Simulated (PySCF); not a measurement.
Isomers of C6H9NO, mass 111.068 u with the commonest isotopes. Theory: PBE0/def2-SVPD in PySCF (dipole) on a GFN2-xTB geometry, gas phase. One conformer each, none proved a minimum here; rigid rotors.

Question: Order these by rotational constant C, smallest first.
A. `[CH3:1][C:2](=[O:3])[NH:4][C@H:5]1[CH:6]=[CH:7][CH2:8]1` with C1–C2–N4–C5 180°, C2–N4–C5–C6 135°
B. `[CH3:1][CH:2]([CH3:3])[C:4](=[O:5])[CH2:6][C:7]#[N:8]` with C1–C2–C4–O5 -89°, C2–C4–C6–C7 64°
C. `[CH2:1]=[CH:2][CH2:3]/[CH:4]=[CH:5]/[C:6]([NH2:7])=[O:8]` with C1–C2–C3–C4 121°, C2–C3–C4–C5 -120°, C4–C5–C6–N7 -178°, C5–C6–N7–H 1° and 179°
D. `[CH3:1][C:2]1=[CH:3][C@@H:4]1[N:5]([CH3:6])[CH:7]=[O:8]` with C3–C4–N5–C6 54°, C4–N5–C7–O8 179°
E. `[CH3:1][C@H:2]1[CH2:3][CH2:4]/[C:5]1=[N:6]\[CH:7]=[O:8]` with C5–N6–C7–O8 -84°
F. `[CH2:1]=[C:2]1[CH2:3][CH:4]([NH:5][CH:6]=[O:7])[CH2:8]1` with C3–C4–N5–C6 129°, C4–N5–C6–O7 0°

Answer: C (772.4 MHz), F (973.9 MHz), E (1025 MHz), A (1072 MHz), D (1114 MHz), B (1270 MHz).

Question: Order these by rotational constant A, largest first.
A. `[CH3:1][C:2]1=[CH:3][C@@H:4]1[N:5]([CH3:6])[CH:7]=[O:8]` with C3–C4–N5–C6 54°, C4–N5–C7–O8 179°
B. `[CH3:1][CH:2]([CH3:3])[C:4](=[O:5])[CH2:6][C:7]#[N:8]` with C1–C2–C4–O5 -89°, C2–C4–C6–C7 64°
C. `[CH3:1][C@H:2]1[CH2:3][CH2:4]/[C:5]1=[N:6]\[CH:7]=[O:8]` with C5–N6–C7–O8 -84°
D. `[CH2:1]=[C:2]1[CH2:3][CH:4]([NH:5][CH:6]=[O:7])[CH2:8]1` with C3–C4–N5–C6 129°, C4–N5–C6–O7 0°
E. `[CH2:1]=[CH:2][CH2:3]/[CH:4]=[CH:5]/[C:6]([NH2:7])=[O:8]` with C1–C2–C3–C4 121°, C2–C3–C4–C5 -120°, C4–C5–C6–N7 -178°, C5–C6–N7–H 1° and 179°

Answer: D (7226 MHz), E (5558 MHz), C (4345 MHz), A (3476 MHz), B (2976 MHz).

Question: Order these by rotational constant B, smallest first.
A. `[CH3:1][C:2]1=[CH:3][C@@H:4]1[N:5]([CH3:6])[CH:7]=[O:8]` with C3–C4–N5–C6 54°, C4–N5–C7–O8 179°
B. `[CH2:1]=[CH:2][CH2:3]/[CH:4]=[CH:5]/[C:6]([NH2:7])=[O:8]` with C1–C2–C3–C4 121°, C2–C3–C4–C5 -120°, C4–C5–C6–N7 -178°, C5–C6–N7–H 1° and 179°
C. `[CH3:1][C@H:2]1[CH2:3][CH2:4]/[C:5]1=[N:6]\[CH:7]=[O:8]` with C5–N6–C7–O8 -84°
D. `[CH2:1]=[C:2]1[CH2:3][CH:4]([NH:5][CH:6]=[O:7])[CH2:8]1` with C3–C4–N5–C6 129°, C4–N5–C6–O7 0°
E. `[CH3:1][C:2](=[O:3])[NH:4][C@H:5]1[CH:6]=[CH:7][CH2:8]1` with C1–C2–N4–C5 180°, C2–N4–C5–C6 135°
F. `[CH3:1][CH:2]([CH3:3])[C:4](=[O:5])[CH2:6][C:7]#[N:8]` with C1–C2–C4–O5 -89°, C2–C4–C6–C7 64°

Answer: B (805.2 MHz), D (1002 MHz), E (1110 MHz), C (1226 MHz), F (1365 MHz), A (1470 MHz).

```json
{"SMILES": "CC1=C[C@@H]1N(C)C=O", "point group": "C1", "Ia (u·Å²)": "145.39", "Ib (u·Å²)": "343.91", "Ic (u·Å²)": "453.58", "κ": "-0.70", "μa (D)": "4.37", "μb (D)": "1.69", "μc (D)": "0.37"}
{"SMILES": "C=CC/C=C/C(N)=O", "point group": "C1", "Ia (u·Å²)": "90.93", "Ib (u·Å²)": "627.66", "Ic (u·Å²)": "654.28", "κ": "-0.99", "μa (D)": "0.77", "μb (D)": "3.39", "μc (D)": "0.89"}
{"SMILES": "C[C@H]1CC/C1=N\\C=O", "point group": "C1", "Ia (u·Å²)": "116.31", "Ib (u·Å²)": "412.30", "Ic (u·Å²)": "493.26", "κ": "-0.88", "μa (D)": "4.69", "μb (D)": "0.44", "μc (D)": "1.40"}
{"SMILES": "CC(=O)N[C@H]1C=CC1", "point group": "–", "Ia (u·Å²)": "91.54", "Ib (u·Å²)": "455.23", "Ic (u·Å²)": "471.33", "κ": "-0.98", "μa (D)": "1.65", "μb (D)": "3.39", "μc (D)": "0.53"}
{"SMILES": "CC(C)C(=O)CC#N", "point group": "C1", "Ia (u·Å²)": "169.82", "Ib (u·Å²)": "370.33", "Ic (u·Å²)": "397.83", "κ": "-0.89", "μa (D)": "2.11", "μb (D)": "0.06", "μc (D)": "2.81"}
{"SMILES": "C=C1CC(NC=O)C1", "point group": "Cs", "Ia (u·Å²)": "69.94", "Ib (u·Å²)": "504.58", "Ic (u·Å²)": "518.94", "κ": "-0.99", "μa (D)": "2.50", "μb (D)": "0.01", "μc (D)": "2.72"}
```

Run times: 6 timed runs behind this (TDDFT PBE0/def2-SVPD; inputs of 17 atoms) took 25 to 72 s of wall time each (median 41 s), on one thread of various AMD EPYC, Arm Neoverse and Intel Xeon processors. The hosts were shared, so the times are rough.
